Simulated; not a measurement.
An input meant for mer-V(acnac)3 (C₁₅H₂₄N₃O₃V) (charge 0, triplet; scaled by 0.96).

```yaml
crystal:
  periodic: [false, false, false]
  atoms:
    - {symbol: C, position_ang: [0.740213, 0.037834, 1.861163]}
    - {symbol: C, position_ang: [0.449419, 0.074047, 2.832406]}
    - {symbol: C, position_ang: [1.619507, 0.252652, 1.381036]}
    - {symbol: C, position_ang: [1.955306, 0.136904, 0.611945]}
    - {symbol: C, position_ang: [2.958709, 0.231457, 0.567512]}
    - {symbol: C, position_ang: [-1.833464, 0.636957, -0.045925]}
    - {symbol: C, position_ang: [-2.813885, 0.378270, -0.104351]}
    - {symbol: C, position_ang: [-1.579150, 1.324535, 0.008104]}
    - {symbol: C, position_ang: [-0.675232, 1.580912, 0.054867]}
    - {symbol: C, position_ang: [-0.490903, 2.844055, 0.091376]}
    - {symbol: C, position_ang: [-0.102636, -0.651340, -1.861784]}
    - {symbol: C, position_ang: [-0.167429, -0.388449, -2.827343]}
    - {symbol: C, position_ang: [-0.269564, -1.405044, -1.621574]}
    - {symbol: C, position_ang: [-0.194241, -1.985400, -0.622006]}
    - {symbol: C, position_ang: [-0.368390, -2.982822, -0.507157]}
    - {symbol: N, position_ang: [1.414845, -0.018065, 0.033407]}
    - {symbol: N, position_ang: [0.017493, 1.095489, 0.065736]}
    - {symbol: N, position_ang: [-0.019850, -1.461787, -0.038444]}
    - {symbol: O, position_ang: [0.102929, -0.195041, 1.120645]}
    - {symbol: O, position_ang: [-1.093204, -0.022744, -0.041994]}
    - {symbol: O, position_ang: [0.174114, -0.123690, -1.118163]}
    - {symbol: V, position_ang: [0.036632, -0.062666, 0.000933]}
    - {symbol: H, position_ang: [0.998162, 0.297909, 2.817183]}
    - {symbol: H, position_ang: [-0.103279, 0.563448, 2.896928]}
    - {symbol: H, position_ang: [0.165071, -0.496250, 3.050509]}
    - {symbol: H, position_ang: [1.797994, 0.376028, 1.836075]}
    - {symbol: H, position_ang: [2.794846, 0.642424, 0.864985]}
    - {symbol: H, position_ang: [3.120673, 0.398393, -0.119936]}
    - {symbol: H, position_ang: [3.292491, -0.356548, 0.628274]}
    - {symbol: H, position_ang: [1.741960, -0.099955, -0.486573]}
    - {symbol: H, position_ang: [-3.267877, 0.966723, -0.091920]}
    - {symbol: H, position_ang: [-2.928756, -0.019488, -0.722570]}
    - {symbol: H, position_ang: [-2.990605, -0.063445, 0.470018]}
    - {symbol: H, position_ang: [-2.111783, 1.762597, 0.006855]}
    - {symbol: H, position_ang: [-1.108893, 3.238489, 0.195888]}
    - {symbol: H, position_ang: [-0.163909, 2.640113, -0.535342]}
    - {symbol: H, position_ang: [-0.001544, 2.999238, 0.555313]}
    - {symbol: H, position_ang: [0.537914, 1.599592, 0.095918]}
    - {symbol: H, position_ang: [-0.379595, -0.854180, -2.818093]}
    - {symbol: H, position_ang: [-0.653359, 0.110996, -2.464177]}
    - {symbol: H, position_ang: [0.491162, -0.184027, -2.615247]}
    - {symbol: H, position_ang: [-0.515883, -2.108291, -1.847199]}
    - {symbol: H, position_ang: [0.116941, -2.895439, -0.997386]}
    - {symbol: H, position_ang: [-0.900356, -3.180703, -0.702517]}
    - {symbol: H, position_ang: [-0.295031, -2.723884, 0.122772]}
    - {symbol: H, position_ang: [0.050909, -1.796529, 0.555229]}
basis:
  gaussian: {orbitals: def2-mTZVP, fitting: {mean_field: def2-universal-jkfit}, nuclear_model: gaussian}
magnetization: {spin_polarized: true, initial_magnetization: 2}
hamiltonian: {xc: {name: B3LYP}, dispersion: d3bj}
accuracy: high
scf: {omitted_lower_state_checks: [starts]}
```

```sh
$ dft run in.yaml --threads 2 --pin off --events-out ev --progress --plain --max-ram 20480MiB --backend cuda --devices 0, --max-vram 18GiB
```

Output, abridged:

```
Functional definition: B3LYP
2283 factors; integrals over basis functions are off by at most 8.3e-1 eV
mean field evaluation 1: about -51433.7094 eV, gradient 2.4e2 eV
mean field evaluation 2: about -49216.2799 eV, gradient 7.8e2 eV
mean field evaluation 4: about -51445.0842 eV, gradient 2.6e2 eV
mean field evaluation 8: about -51630.7084 eV, gradient 8.6e0 eV
mean field evaluation 16: about -51630.9197 eV, gradient 7.4e-2 eV
mean field evaluation 32: about -51630.9201 eV, gradient 1.3e-4 eV
mean field -51630.92013301 eV, -1897.4013181934 hartree, gradient 4.4e-8 eV, S^2 2.013352; 0 other end points of the search recorded, 0 dependent functions left out
reference -51630.92018627 eV, -1897.4013201509 hartree; 92, 90 occupied and 427, 429 virtual orbitals, 2283 factors
Total energy: -51635.74000582 eV, -1897.5784452521 hartree
Checks for a lower state left out: starts
```

(1) Something in this input is off. What?

Results:

(1) The geometry is squeezed to about two thirds of its size. The run converged. The result belongs to that input, not to the species as meant.

The calculation behind this (46 atoms in its input) took 16 s on one NVIDIA H100 GPU, with 2 threads of AMD EPYC 7R13. The host and GPU were shared, and the program was a development build.
